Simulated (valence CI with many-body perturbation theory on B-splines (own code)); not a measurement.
Questions on Md⁶⁰⁺

Method: configuration interaction combined with many-body perturbation theory (CI+MBPT): five valence electrons over a frozen Dirac-Fock core [Kr], a basis of 7 s, 7 p, 8 d, 6 f, 4 g, 1 h functions for each j, with the one-electron correlation potential Σ1 (screened to all orders), the two-electron term Σ2, the three-electron term Σ3, Breit, model QED; selected single and double excitations, second order for the rest, scaled by the run's own slope (own B-spline code, finite nucleus).

The last digits are not significant, and no measured levels were compared; by estimate large intervals hold to a few tenths of a per cent, small ones and those within an open d or f shell to about a per cent. Excitations out of the core, of the other parity, are not computed and may begin above about 215 eV (a cautious bound); beyond it only levels of the ground parity were kept, without lifetimes.

Levels are named by their leading jj configuration (3d3/2^4 stands for four electrons in 3d with j = 3/2), which in mixed levels can hold well under half, so a name can repeat and another be missing.

Rates and lifetimes use the calculated energies. Strong lines usually hold to 10 to 20 %, long lifetimes can be off by a factor of two.

(1) What is the ground level?

(2) How well does LS coupling describe the low levels?

(3) What is the ionisation energy?

Results:

(1) (4d3/2^4 4d5/2) J=5/2, composition 28 % 4d⁵ ²D + 22 % 4d⁵ ⁴P + 20 % 4d⁵ ²F, g = 1.224.

(2) Among the lowest 20 levels the leading LS term, summed over configurations, holds 50 % on average. For single configurations the figures are 49 % in LS and 99 % in jj coupling. Terms mix most in the J = 5/2 level at 0.000 Ry, where the leading one holds 28 %.

(3) 3928.3 eV; NIST lists 3926 ± 10 eV (theoretical).

Timing: the calculation behind this needed 5.2 min on one thread of Intel Xeon at 2.3 GHz. The host was shared with other jobs.
